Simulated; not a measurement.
Hs II, configuration [Rn] 5f14 6d5 7s2. Calculated with a radial shooting solver on a logarithmic mesh with Libxc functionals: Dirac Kohn-Sham, PBE, spin-unpolarised, spherical densities, finite nucleus; open shells are shared between the two j in proportion to 2j + 1; Fermi nuclear charge, rms radius 5.97 fm (estimated from 0.836 A^(1/3) + 0.57 fm).

Unscreened Slater integrals over Kohn-Sham orbitals (eV). Large and small components are both included.

\begin{tabular}{lr}
integral & value \\ \hline
F0(6d5/2,6d5/2) & 12.204 \\
F2(6d5/2,6d5/2) & 6.4080 \\
F4(6d5/2,6d5/2) & 4.2475 \\
F0(6d5/2,6d3/2) & 12.626 \\
F2(6d5/2,6d3/2) & 6.6176 \\
G2(6d5/2,6d3/2) & 6.5864 \\
G4(6d5/2,6d3/2) & 4.3743 \\
F0(6d5/2,7s1/2) & 10.390 \\
G2(6d5/2,7s1/2) & 4.0319 \\
F0(6d5/2,5f7/2) & 15.461 \\
F2(6d5/2,5f7/2) & 4.3694 \\
F4(6d5/2,5f7/2) & 2.1388 \\
G1(6d5/2,5f7/2) & 1.5934 \\
G3(6d5/2,5f7/2) & 1.3744 \\
G5(6d5/2,5f7/2) & 1.0906 \\
F0(6d3/2,6d3/2) & 13.101 \\
F2(6d3/2,6d3/2) & 6.9043 \\
F0(6d3/2,7s1/2) & 10.611 \\
G2(6d3/2,7s1/2) & 3.6491 \\
F0(6d3/2,5f7/2) & 16.443 \\
F2(6d3/2,5f7/2) & 4.9974 \\
G3(6d3/2,5f7/2) & 1.7080 \\
G5(6d3/2,5f7/2) & 1.3426 \\
F0(7s1/2,7s1/2) & 9.4035 \\
F0(7s1/2,5f7/2) & 11.978 \\
G3(7s1/2,5f7/2) & 0.53776 \\
F0(5f7/2,5f7/2) & 30.258 \\
F2(5f7/2,5f7/2) & 15.312 \\
F4(5f7/2,5f7/2) & 10.151 \\
F6(5f7/2,5f7/2) & 7.5190 \\
\end{tabular}

Run time: the run behind this took 0.18 s (wall time) on one thread (processor not recorded).
